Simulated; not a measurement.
Reactions of CH$_{8}$SSi$_{2}$ (`[SiH3][SiH2]CS`).

Computed with an electronic-structure code on PBE0-D4/def2-TZVP structures; ΔE is electronic, products minus reactants. CCSD(T)/CBS is the MP2 limit (def2-TZVPP, def2-QZVPP) plus CCSD(T) − MP2 in def2-TZVPP, frozen cores. This one scheme is used for every species. For Ga, Ge outer-core shells are correlated without core-valence functions, which leaves a few kJ/mol of doubt a bond. Scalar relativity is left out up to krypton. Each species was taken in one conformer, which may not be the lowest.

```csv
reaction,HF/CBS(def2) (kJ/mol)
`[SiH3][SiH2]CS` + `[GeH3][S][GeH3]` → `[SiH3][SiH2][S][GeH3]` + `S[CH2][GeH3]`,5
`[SiH3][SiH2]CS` + `CF` → `FC[SiH2]CS` + SiH₄,13
`[SiH3][SiH2]CS` + H–F → `FC[SiH2][SiH3]` + H₂S,32
`[SiH3][SiH2]CS` + `BC(C)(F)[SiH3]` → `CC(F)([SiH3])[SiH3]` + `B[SiH2]CS`,33
`[SiH3][SiH2]CS` + `C[CH2][GaH][NH2]` → `CC[SiH2]CS` + `[NH2][GaH][SiH3]`,-33
`[SiH3][SiH2]CS` + `C=C[Si](O)(O)O` → `C=C[Si](O)(O)O[SiH3]` + `[SiH3]CS`,-133
`[SiH3][SiH2]CS` + CH₃OH → `OC[SiH2][SiH3]` + CH₃SH,13
`[SiH3][SiH2]CS` + H₂O → `OCS` + `[SiH3][SiH3]`,63
`[SiH3][SiH2]CS` + `CB(O)[SiH3]` → `CB(O)[SiH2][SiH3]` + `[SiH3]CS`,-6
`[SiH3][SiH2]CS` + `N[SiH](N)Cl` → `N[SiH](Cl)N[SiH3]` + `[SiH3]CS`,-67
```

Question: Give the CCSD(T)/CBS values in the same order. (An estimate is asked.)

Answer: the program gave: -5, 17, 62, 52, -30, -102, 15, 88, -8, -53 kJ/mol.

Largest T1 diagnostic: 0.015, for `[NH2][GaH][SiH3]`.

Wall-clock times of runs on species here (2 to 15 atoms): PBE0-D4/def2-TZVPP single point (29 runs), 0.15 to 6 s each on 2 to 4 threads, plus one NVIDIA H100 GPU for 2 of the runs; PBE0-D4/def2-TZVP vibrational analysis (19 runs), 0.8 s to 3.8 min each on 2 to 4 threads. They ran on various AMD EPYC, Arm Neoverse and Intel Xeon processors (where recorded). Some hosts and some GPUs were shared, and the program was a development build.
